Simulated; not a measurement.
Geometry optimisation, DFT PBE-D3(BJ), scalar-relativistic, plane waves, PAW.

Input file:

```yaml
accuracy: low
crystal:
  lattice:
    - [6.265827, 0.0, 0.0]
    - [0.0, 6.265827, 0.0]
    - [0.0, 0.0, 6.265827]
  atoms:
    - { symbol: O, position: [0.0503923, 0.5293787, 0.0437884] }
    - { symbol: H, position: [-0.0926552, 0.4745566, 0.0231344] }
    - { symbol: H, position: [0.1236825, 0.4155036, 0.1183248] }
    - { symbol: O, position: [0.8357364, 0.2557142, 0.3873037] }
    - { symbol: H, position: [0.8950102, 0.2650411, 0.2448457] }
    - { symbol: H, position: [0.7780377, 0.1124879, 0.3944968] }
    - { symbol: O, position: [0.2712847, 0.8040783, 0.3553635] }
    - { symbol: H, position: [0.1835576, 0.8987882, 0.2703419] }
    - { symbol: H, position: [0.3858309, 0.7634138, 0.2598636] }
    - { symbol: O, position: [0.5925698, 0.349773, 0.1045209] }
    - { symbol: H, position: [0.5591861, 0.3581867, -0.0461755] }
    - { symbol: H, position: [0.5410145, 0.210225, 0.1465098] }
    - { symbol: O, position: [0.1822656, 0.1020175, 0.902049] }
    - { symbol: H, position: [0.2785397, 0.0321205, 0.8033557] }
    - { symbol: H, position: [0.1383832, 0.2299533, 0.8272064] }
    - { symbol: O, position: [0.8034311, 0.738092, 0.7797399] }
    - { symbol: H, position: [0.6873227, 0.6651551, 0.7083698] }
    - { symbol: H, position: [0.8858395, 0.7992676, 0.6641497] }
    - { symbol: C, position: [0.5507559, 0.9425356, 0.9016082] }
    - { symbol: O, position: [0.6529786, 1.0730473, 0.812714] }
    - { symbol: O, position: [0.4485332, 0.8120239, 0.9905024] }
basis:
  ecutwfc: 420.0
kpoints:
  mp_grid: { grid: [1, 1, 1] }
hamiltonian:
  xc: pbe
  dispersion: d3bj
scf:
  occupations: { method: fermi_dirac, width: 0.02 }
  lower_state_search: "off"
relax:
  f_tol: 0.3
  max_steps: 15
  adjacent_minimum: "off"
output:
  write_density: true
  write_potential: true
  elf: true
  volumetric_format: npy
```

Launched with:

```bash
$ dft run input.yaml --threads 1 --pin off --max-ram 3072MiB --backend cpu --events-out ev --progress --plain --runs-dir out
```

**Question.** Where does it end, and by what steps?

**Answer.** The run ended unconverged. Limits of this set-up: coarse k mesh, low accuracy level. After 14 steps the energy has fallen by 3.970 eV; H17 moved furthest, 1.93 Å.

```tsv
step	energy less start (eV)	largest force component (eV/Å)	accepted
0	0.0000	1.685	yes
1	-1.0495	1.117	yes
2	-1.5834	2.052	yes
3	-1.9870	1.467	yes
4	-2.3176	1.054	yes
5	-2.6380	1.315	yes
6	-2.9600	1.195	yes
7	-3.1743	1.392	yes
8	-3.3656	1.124	yes
9	-3.5712	0.800	yes
10	-3.6960	0.600	yes
11	-3.7991	0.964	yes
12	-3.8907	0.567	yes
13	-3.9510	0.931	yes
14	-3.9702	0.567	yes
```

```xyz
21
Lattice="6.2658 0.0000 0.0000 0.0000 6.2658 0.0000 0.0000 0.0000 6.2658" Properties=species:S:1:pos:R:3
O 0.673 3.326 0.365
H 0.202 3.608 -0.468
H 0.010 2.925 0.954
O 5.466 1.595 2.531
H 4.647 1.654 1.955
H 5.141 1.066 3.285
O 0.957 5.513 2.418
H 0.435 6.303 2.157
H 0.999 4.957 1.610
O 3.301 1.898 1.049
H 3.096 2.797 0.720
H 2.677 1.310 0.555
O 1.352 0.729 5.700
H 1.491 0.721 4.738
H 1.096 1.658 5.919
O 5.866 3.893 4.192
H 5.695 3.106 3.623
H 6.379 4.507 3.598
C 3.890 5.419 5.267
O 4.017 6.200 4.395
O 3.713 4.684 6.165
```

Time of the run: 28 s on 1 thread of Arm Neoverse V1, with other jobs on the host, peak memory 0.33 GiB.
